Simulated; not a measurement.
Reactions of CH4BrClOSi, SMILES `C[Si](O)(Cl)Br`.

Calculated with an electronic-structure code (gas phase, PBE0-D4/def2-TZVP geometries, no zero-point term in ΔE). CCSD(T)/CBS adds triple-zeta CCSD(T) − MP2 to the extrapolated MP2 energy (def2 sets, frozen cores). def2 core potentials past Kr. For Br, In, Te outer-core shells are correlated without core-valence functions, which leaves a few kJ/mol of doubt a bond. Scalar relativity is left out up to krypton. One conformer a species, not always the lowest.

| reaction | CCSD/CBS(def2) (kcal/mol) | HF/CBS(def2) (kcal/mol) | MP2/CBS(def2) (kcal/mol) | CCSD(T)/CBS(def2) (kcal/mol) |
| --- | --- | --- | --- | --- |
| `C[Si](O)(Cl)Br` + `O=C=N[SiH](F)Cl` → `O[Si](F)(Cl)Br` + `C[SiH](Cl)N=C=O` | 2.5 | 2.5 | 2.8 | 2.6 |
| `C[Si](O)(Cl)Br` + `COC(F)[TeH]` → `CO[Si](C)(O)Br` + `FC(Cl)[TeH]` | 3.7 | 4.2 | 3.7 | 3.8 |
| `C[Si](O)(Cl)Br` + `CSS[SiH3]` → `O[Si]([SiH3])(Cl)Br` + `CSSC` | 27.5 | 27.9 | 29.4 | 27.4 |
| `C[Si](O)(Cl)Br` + `[NH2][In]([SH])[Br]` → `C[Si](O)(S)Cl` + `[NH2][In]([Br])[Br]` | -1.6 | -3.5 | -0.8 | -1.4 |
| `C[Si](O)(Cl)Br` + `C[NH][AlH][SH]` → `C[SiH](Cl)Br` + `C[NH][Al]([OH])[SH]` | -5.1 | -4.9 | -5.2 | -4.9 |
| `C[Si](O)(Cl)Br` + `[SiH3][SiH]1C=N1` → `C[Si](O)([SiH3])Cl` + `Br[SiH]1C=N1` | 5.9 | 4.3 | 6.8 | 6.4 |

Largest T1 diagnostic: 0.017, for `[SiH3][SiH]1C=N1`.

Wall times of runs on species here (6 to 13 atoms): PBE0-D4/def2-TZVP relaxation (19 runs), 18 s to 1.7 min each on 2 to 4 threads, plus one NVIDIA H100 GPU for one of the runs; PBE0-D4/def2-TZVP vibrational analysis (17 runs), 79 s to 10 min each on 2 to 4 threads. They ran on various AMD EPYC, Arm Neoverse and Intel Xeon processors (where recorded). Some hosts and some GPUs were shared, and the program was a development build.
